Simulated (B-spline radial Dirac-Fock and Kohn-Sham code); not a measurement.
## Scattering functions of Fm⁴²⁺

System: the Fm⁴²⁺ ion, configuration [Kr] 4d10 4f12.

The run's input, task.json:

```json
{"items": [{
  "Z": 100,
  "q": 42,
  "cfg": [[1, 0, 2], [2, 0, 2], [2, 1, 6], [3, 0, 2], [3, 1, 6], [3, 2, 10], [4, 0, 2], [4, 1, 6], [4, 2, 10], [4, 3, 12]],
  "A": 257,
  "rrms": 5.8852,
  "do": ["scatter"],
  "s": [0.0, 0.05, 0.1, 0.15, 0.2, 0.25, 0.3, 0.35, 0.4, 0.45, 0.5, 0.6, 0.7, 0.8, 0.9, 1.0, 1.1, 1.2, 1.4, 1.6, 1.8, 2.0, 2.5, 3.0, 3.5, 4.0, 5.0, 6.0],
  "pz": [0, 0.1, 0.2, 0.3, 0.4, 0.5, 0.6, 0.8, 1.0, 1.2, 1.4, 1.6, 1.8, 2.0, 2.5, 3.0, 4.0, 5.0, 7.0, 10.0, 15.0, 20.0, 30.0, 40.0, 60.0, 100.0],
  "hv_scatter": [1000, 2000, 17479.3, 30000, 100000, 200000, 500000, 1000000]
}]}
```

Run with: `python xray_run.py task.json out`

Level of theory: configuration-average Dirac-Fock orbitals; a B-spline atomic structure program. f₀ is the Fourier transform of the spherical electron density, S the Waller-Hartree incoherent function, and s = sin θ/λ.

| s (Å⁻¹) | f₀ | S |
| --- | --- | --- |
| 0 | 58.000 | 0.000 |
| 0.05 | 57.939 | 0.043 |
| 0.1 | 57.758 | 0.170 |
| 0.15 | 57.457 | 0.381 |
| 0.2 | 57.040 | 0.672 |
| 0.25 | 56.510 | 1.040 |
| 0.3 | 55.871 | 1.481 |
| 0.35 | 55.130 | 1.989 |
| 0.4 | 54.293 | 2.560 |
| 0.45 | 53.367 | 3.186 |
| 0.5 | 52.359 | 3.861 |
| 0.6 | 50.132 | 5.332 |
| 0.7 | 47.680 | 6.921 |
| 0.8 | 45.074 | 8.579 |
| 0.9 | 42.385 | 10.262 |
| 1 | 39.677 | 11.937 |
| 1.1 | 37.010 | 13.576 |
| 1.2 | 34.432 | 15.164 |
| 1.4 | 29.695 | 18.150 |
| 1.6 | 25.668 | 20.879 |
| 1.8 | 22.408 | 23.383 |
| 2 | 19.865 | 25.706 |
| 2.5 | 15.842 | 30.890 |
| 3 | 13.567 | 35.234 |
| 3.5 | 11.801 | 38.713 |
| 4 | 10.166 | 41.434 |
| 5 | 7.473 | 45.347 |
| 6 | 5.852 | 48.082 |

f₀ starts at the number of electrons, 58, and has fallen to half at s ≈ 1.43 Å⁻¹. The sum of ⟨r²⟩ over the electrons is 3.297 bohr².

Values without a named source are computed, but for edge energies of neutral atoms, which are taken from tables.
